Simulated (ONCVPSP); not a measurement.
**Pseudopotential generation for Cr: ONCV, PBEsol, scalar-relativistic.**

The input file (ONCVPSP 4.0.1):

```
# ATOM AND REFERENCE CONFIGURATION
# atsym  z   nc   nv     iexc    psfile
  Cr 24.00    3    3  -116133      upf
#
#   n    l    f
    1    0    2.00
    2    0    2.00
    2    1    6.00
    3    0    2.00
    3    1    6.00
    3    2    4.00
#
# PSEUDOPOTENTIAL AND OPTIMIZATION
# lmax
    2
#
#   l,   rc,      ep,       ncon, nbas, qcut
    0    1.10    0.00    4    8   13.60
    1    1.45    0.00    5    9    9.60
    2    1.25    0.00    3    7   13.10
#
# LOCAL POTENTIAL
# lloc, lpopt,  rc(5),   dvloc0
    4    3    0.70    0.00
#
# VANDERBILT-KLEINMAN-BYLANDER PROJECTORs
# l, nproj, debl
    0    1    0.30
    1    1    0.30
    2    2    2.20
#
# MODEL CORE CHARGE
# icmod, fcfact, rcfact
    0    0.00    0.00
#
# LOG DERIVATIVE ANALYSIS
# epsh1, epsh2, depsh
   -5.00    5.00    0.04
#
# OUTPUT GRID
# rlmax, drl
    6.00    0.01
#
# TEST CONFIGURATIONS
# ncnf
    4
# nvcnf
#   n    l    f
    4
    3    0    2.00
    3    1    6.00
    3    2    5.00
    4    0    1.00
#
    3
    3    0    2.00
    3    1    6.00
    3    2    5.00
#
    3
    3    0    2.00
    3    1    6.00
    3    2    3.00
#
    3
    3    0    2.00
    3    1    6.00
    3    2    6.00
#
```

Command:

```bash
oncvpsp.x < Cr.dat > Cr.out
```

Resulting log (shortened: citation, most of the input echo, consistency checks and plot data are left out):

```
[... start of the log left out ...]
      PS_ref= -8.54698465D+01  PS_tst= -8.63132508D+01  dif= -8.43D-01
      PSP excitation error=  2.27D-03

Test configuration 2

   n   l     f        eae           eps        diff
   1   0  2.0000 -216.13529361
   2   0  2.0000  -24.73424801
   2   1  6.0000  -20.83786298
   3   0  2.0000   -2.96636522   -2.96617558    1.90D-04
   3   1  6.0000   -1.92297685   -1.92253584    4.41D-04
   3   2  5.0000   -0.36175879   -0.36184551   -8.67D-05

    Total energies and differences
      AE_ref= -1.04861178D+03  AE_tst= -1.04920031D+03  dif= -5.89D-01
      PS_ref= -8.54698465D+01  PS_tst= -8.60584847D+01  dif= -5.89D-01
      PSP excitation error=  1.05D-04

Test configuration 3

   n   l     f        eae           eps        diff
   1   0  2.0000 -217.33256192
   2   0  2.0000  -25.97305106
   2   1  6.0000  -22.07282531
   3   0  2.0000   -4.13254810   -4.13170060    8.48D-04
   3   1  6.0000   -3.07221374   -3.07202273    1.91D-04
   3   2  3.0000   -1.43607880   -1.43433192    1.75D-03

    Total energies and differences
      AE_ref= -1.04861178D+03  AE_tst= -1.04748338D+03  dif=  1.13D+00
      PS_ref= -8.54698465D+01  PS_tst= -8.43421060D+01  dif=  1.13D+00
      PSP excitation error=  6.56D-04

Test configuration 4

sratom123: lschfb convergence ERROR n,l,iter=   3   2   4
```

The run stopped because the all-electron bound-state solver failed for one shell.

The run took about 3.3 s on one core of a shared server CPU.
